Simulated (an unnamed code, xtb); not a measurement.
System: SbF2, charge 1, multiplicity 1. It need not be the lowest isomer of its formula. SMILES: [F][Sb+][F]

Atoms: Sb1, F2, F3. Bonds: Sb1-F2, Sb1-F3.

Optimised bond lengths (Å) and angles (degrees) at several levels: GFN-FF with xtb; GFN1-xTB with xtb; HF/def2-TZVP with the unnamed code; r2SCAN/def2-TZVP with the unnamed code; PBE0/def2-TZVP with the unnamed code; wB97X-V/def2-TZVP with the unnamed code; MP2/def2-TZVP with the unnamed code.

| coordinate | GFN-FF | GFN1-xTB | HF/def2-TZVP | r2SCAN/def2-TZVP | PBE0/def2-TZVP | wB97X-V/def2-TZVP | MP2/def2-TZVP |
|---|---|---|---|---|---|---|---|
| Sb1-F2 | 1.916 | (withheld) | 1.806 | 1.844 | 1.838 | 1.836 | 1.842 |
| F2-Sb1-F3 | 120.3 | (withheld) | 94.8 | 95.4 | 95.8 | 95.6 | 96.3 |

### Question
Complete the blanks.

### Answer

- Sb1-F2, GFN1-xTB: 1.860
- F2-Sb1-F3, GFN1-xTB: 93.5
